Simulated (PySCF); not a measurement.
Someone meant to run CASSCF(8,9)/STO-3G (PySCF) on H₂BeOSe (SMILES [OH][Be][SeH]), singlet, at a GFN2-xTB geometry (such geometries of metal compounds can be far from the true shape).

The PySCF input:
```python
from pyscf import gto, scf, mcscf
import numpy

mol = gto.Mole()
mol.atom = '''
    Be    0.85899398   -0.82775583   -0.20133823
    O     1.84116112   -1.72921378   -0.47189717
    H     2.52235624   -2.35227735   -0.66147927
    Se   -0.57142719    0.56986108    0.11670369
    H    -1.25909680    0.12173427    1.27408402
'''
mol.basis = 'sto-3g'
mol.verbose = 3
mol.build()

mf = scf.RHF(mol)
mf.kernel()
mc = mcscf.CASSCF(mf, 31, 8)
mc.fix_spin_(ss=0.0)
mc.kernel()
occ = numpy.linalg.eigvalsh(mc.fcisolver.make_rdm1(mc.ci, mc.ncas, mc.nelecas))[::-1]
ss = mc.fcisolver.spin_square(mc.ci, mc.ncas, mc.nelecas)[0]
print('natural occupations', occ.round(4), ' <S^2>', round(ss, 4))
```

It wrote (shortened):

```
converged SCF energy = -2463.11377090662
Traceback (most recent call last):
  File "input.py", line 20, in <module>
  File "site-packages/pyscf/mcscf/mc1step.py", line 870, in kernel
  File "site-packages/pyscf/mcscf/casci.py", line 878, in check_sanity
AssertionError
```

Why isn't this the intended calculation, and what should change?

The active space reaches past the basis. The run stops with an error: `AssertionError`. Mend: 9 orbitals.
```diff
 mf.kernel()
-mc = mcscf.CASSCF(mf, 31, 8)
+mc = mcscf.CASSCF(mf, 9, 8)
 mc.fix_spin_(ss=0.0)
```
The mended run converges to -2463.19017 Eh.
